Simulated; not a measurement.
Results of a calculation; reference values are marked as such.
Dispersion coefficients C6 (hartree bohr^6) between ground-configuration atoms and ions, from the Casimir-Polder integral (3/pi) of alpha_A(iw) alpha_B(iw). Level of theory: non-relativistic Kohn-Sham, LB94 model potential, spin-unpolarised, spherical densities, point nucleus (a radial shooting solver on a logarithmic mesh with Libxc functionals). Response by self-consistent Sternheimer equations with the Hartree and adiabatic LDA kernel. For heavy and open-shell atoms this level of theory can miss by tens of per cent.

C6,Ni2+,Cd2+,Md,B3+,Tc,Nb,Li,Hf+
Ni2+,8.111,,,,,,,
Cd2+,14.43,25.75,,,,,,
Md,92.28,163.5,2556,,,,,
B3+,0.1138,0.1950,0.8303,0.002704,,,,
Tc,56.91,101.3,1262,0.5331,669.8,,,
Nb,57.96,103.1,1354,0.5357,705.1,746.2,,
Li,41.28,72.82,1505,0.3145,690.2,756.8,954.0,
Hf+,52.01,92.51,1139,0.5012,606.5,637.8,620.1,549.5

Static polarisabilities (bohr^3): Ni2+ ([Ar] 3d8) 2.912, Cd2+ ([Kr] 4d10) 5.097, Md ([Rn] 5f13 7s2) 166.1, B3+ ([He]) 0.02021, Tc ([Kr] 4d5 5s2) 63.51, Nb ([Kr] 4d4 5s1) 73.98, Li ([He] 2s1) 130.5, Hf+ ([Xe] 4f14 5d1 6s2) 56.21. The combination rule 2 Ca Cb / ((alpha_b/alpha_a) Ca + (alpha_a/alpha_b) Cb) gives 48.18 for Ni2+-Hf+, against 52.01 from the integral.

Timing: 8 timed runs behind this took 0.04 to 2.8 s of wall time each (median 0.5 s), on one thread (processor not recorded).
